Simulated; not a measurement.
Basis sets compared for trans-Zr(py)2Cl4 (C₁₀H₁₀Cl₄N₂Zr). The state is a singlet with charge 0. Geometry PBE-D4/def2-SVP. The program on 2 threads of AMD EPYC 7R13 on a shared host and a share (18 GiB) of an NVIDIA H100 80GB HBM3; times are rough, and most runs start from earlier orbitals.

```xyz
27

C    -2.636    0.172    1.904
C    -3.779    0.675    2.533
C    -4.196    1.980    2.238
C    -3.452    2.737    1.323
C    -2.319    2.165    0.735
C     3.124   -0.816   -0.416
C     4.286   -1.341   -0.991
C     4.198   -1.980   -2.236
C     2.947   -2.072   -2.861
C     1.830   -1.523   -2.223
Cl   -0.147   -2.189    1.044
Cl    0.582    1.983   -1.280
Cl    1.132    0.890    1.955
Cl   -1.571   -0.683   -1.727
N    -1.920    0.905    1.021
N     1.919   -0.906   -1.023
Zr   -0.001    0.000   -0.002
H    -2.264   -0.847    2.097
H    -4.330    0.043    3.244
H    -5.092    2.404    2.718
H    -3.739    3.765    1.060
H    -1.697    2.715    0.010
H     3.136   -0.303    0.559
H     5.244   -1.244   -0.462
H     5.095   -2.402   -2.713
H     2.827   -2.563   -3.837
H     0.823   -1.567   -2.669
```

In the def2 sets Zr takes a core potential; there is no spin–orbit coupling. Single mean-field runs in def2-TZVP are fitted with def2-universal-jkfit. The restricted singlet is unstable towards broken spin symmetry in Hartree–Fock (as tested in another run); at PBE-D4/def2-SVP, PBE-D4/def2-TZVP, PBE0-D4/def2-SVP, PBE0-D4/def2-TZVP this wasn't settled. No other spin state of charge 0 was run. Another isomer (singlet) lies 0.14 eV lower at PBE0-D4/def2-TZVP; other spin states weren't run for this one.

Binding counts from free atoms (C triplet, Cl doublet, N quartet, Zr triplet, H doublet) in the same basis, without a counterpoise term.

```tsv
level	functions	energy (Eh)	HOMO (eV)	LUMO (eV)	binding per atom (eV)	wall time
PBE-D4/def2-SVP	321	-2382.5563	-6.04	-2.97	–	2.9 s
PBE0-D4/def2-SVP	321	-2382.7178	-7.42	-2.21	4.96	3.5 s
```

**Question.** Estimate the rows for PBE-D4/def2-TZVP (with forces), PBE0-D4/def2-TZVP.

**Answer.** 
```
                         level  functions  energy (Eh)  HOMO (eV)  LUMO (eV)  binding per atom (eV)  wall time
PBE-D4/def2-TZVP (with forces)        620   -2383.7139      -6.20      -3.07                      –      5.5 s
             PBE0-D4/def2-TZVP        620   -2383.8634      -7.52      -2.27                   4.88      5.5 s
```
